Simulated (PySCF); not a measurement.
Level of theory: PySCF 2.14.0 with PBE0-D3(BJ)/def2-TZVP. All species are isolated molecules in the gas phase. 

Reference species (SMILES): `CC(C)=[SiH2]` (neutral, multiplicity 1).

- HOMO: -5.86 eV
- HOMO–LUMO gap: 4.90 eV

Changed species: `C/C=C/[SiH3]`.

**Question.** Give the shifts of the HOMO and HOMO–LUMO gap.

**Answer.** the HOMO falls by 1.68 eV, to -7.54 eV; the HOMO–LUMO gap goes up by 2.46 eV, to 7.36 eV.
